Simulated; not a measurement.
The gradient vanishes at this geometry of Au2H2 (point group C2v).

```xyz
4

Au    -0.6763     0.0000    -1.4562
Au    -0.6763     0.0000     1.4562
H      0.6763     0.0000    -2.2283
H      0.6763     0.0000     2.2283
```
Charge 0, spin multiplicity 1.

Task: Is this stationary point a minimum or a saddle point for PBE/def2-TZVP with def2 ECPs, restricted? Give the evidence from the Hessian.

Result: Saddle of order 2, 347i, 310i cm⁻¹. Harmonic wavenumbers (cm⁻¹): 347i, 310i, 73, 249, 2120, 2151. The lowest imaginary mode moves mainly H4, H3. Stepping along it and relaxing lowers the energy by 14.8 kcal/mol: the network is kept, and the end is a trans-bent chain H–Au–Au–H (that point against this one: Au–Au 2.62 against 2.91 Å; sorted bond angles differing by up to 14°; H–Au–Au–H torsions 180° against 0°), and the point group is then C2h (minimum). Another start of this set ends 4.92 kcal/mol lower than the final point (planar, 4 bonds (1 Au with 1 neighbour, 1 Au with 3 neighbours, 2 H with 2 neighbours); C2v). Spin–orbit coupling is left out, which matters for heavy atoms.
